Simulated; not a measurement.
Tuning the range parameter of LC-ωPBE so that −HOMO meets the ionisation energy; basis def2-SVP. System: (Me)3Zr-NH-SiH3 (C₃H₁₃NSiZr). Charge 0, multiplicity 1. Geometry: PBE-D4/def2-SVP. The ionised state is a doublet.

Geometry of the singlet:

```tsv
atom	x (Å)	y (Å)	z (Å)
Zr1	0.446	0.074	0.219
C2	0.358	-2.148	0.372
C3	2.054	0.838	1.561
C4	0.966	0.581	-1.886
N5	-1.392	0.856	0.672
Si6	-2.775	0.389	-0.303
H7	0.310	-2.613	-0.640
H8	-0.506	-2.533	0.956
H9	1.288	-2.518	0.863
H10	1.713	0.913	2.619
H11	2.406	1.848	1.250
H12	2.938	0.160	1.550
H13	2.007	0.984	-1.909
H14	0.953	-0.338	-2.516
H15	0.304	1.330	-2.372
H16	-1.578	1.519	1.436
H17	-3.858	-0.307	0.484
H18	-3.412	1.545	-1.035
H19	-2.222	-0.578	-1.320
```

In the def2 sets Zr takes a core potential; there is no spin–orbit coupling.

| ω (1/bohr) | HOMO (eV) | LUMO (eV) | vertical IE (eV) | HOMO + IE (eV) |
| --- | --- | --- | --- | --- |
| 0.1 | -7.27 | -0.38 | 8.40 | 1.13 |
| 0.15 | -7.92 | 0.17 | 8.58 | 0.66 |
| 0.2 | -8.47 | 0.60 | 8.79 | 0.31 |
| 0.3 | -9.35 | 1.19 | 9.20 | -0.15 |

Where does the tuning condition hold?

Near ω = 0.27 bohr⁻¹, by linear interpolation.

Run times: 8 timed runs behind this (inputs of 19 atoms) took 1.4 to 9 s of wall time each (median 4.4 s), on 4 threads of Intel Xeon 6975P-C. Launch command: `dft run in.yaml --threads 4 --pin off --events-out ev --progress --plain --max-ram 4787MiB`. The hosts were shared, so the times are rough. The program was a development build.
